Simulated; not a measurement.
Values are calculated unless marked as measured or tabulated.
Lr80+, 23 electrons, occupied as [Ar] 3d5 (the NIST ground configuration). Level of theory: scalar-relativistic Kohn-Sham, LB94 model potential, spin-polarised, spherical densities, finite nucleus; open shells are filled with parallel spins first (spin-orbit coupling, left out, can overturn this in heavy ions); Fermi nuclear charge, rms radius 5.95 fm (estimated from 0.836 A^(1/3) + 0.57 fm) (a radial shooting solver on a logarithmic mesh with Libxc functionals).

Unscreened Slater integrals over Kohn-Sham orbitals (cm^-1). They are taken over the spin-up orbitals.

| integral | value |
|---|---|
| F0(3d,3d) | 1755000 |
| F2(3d,3d) | 905950 |
| F4(3d,3d) | 585790 |
| F0(3d,3p) | 1641500 |
| F2(3d,3p) | 787220 |
| G1(3d,3p) | 845380 |
| G3(3d,3p) | 565030 |
| F0(3d,3s) | 1681500 |
| G2(3d,3s) | 718440 |
| F0(3d,2p) | 2223700 |
| F2(3d,2p) | 666590 |
| G1(3d,2p) | 628750 |
| G3(3d,2p) | 361270 |
| F0(3p,3p) | 1579000 |
| F2(3p,3p) | 782920 |
| F0(3p,3s) | 1608500 |
| G1(3p,3s) | 1045700 |
| F0(3p,2p) | 2100800 |
| F2(3p,2p) | 536000 |
| G0(3p,2p) | 219710 |
| G2(3p,2p) | 241600 |
| F0(3s,3s) | 1643800 |
| F0(3s,2p) | 2140700 |
| G1(3s,2p) | 230170 |
| F0(2p,2p) | 4355100 |
| F2(2p,2p) | 2033500 |

Derived for the open shells (J is the average intra-shell exchange parameter used in DFT+U). 3d: Racah B = F2/49 - 5 F4/441 = 11850 cm^-1, C = 35 F4/441 = 46490 cm^-1, C/B = 3.92, F4/F2 = 0.647, J = (F2 + F4)/14 = 106600 cm^-1.

Cost: the calculation behind this needed 0.19 s on one thread (processor not recorded).
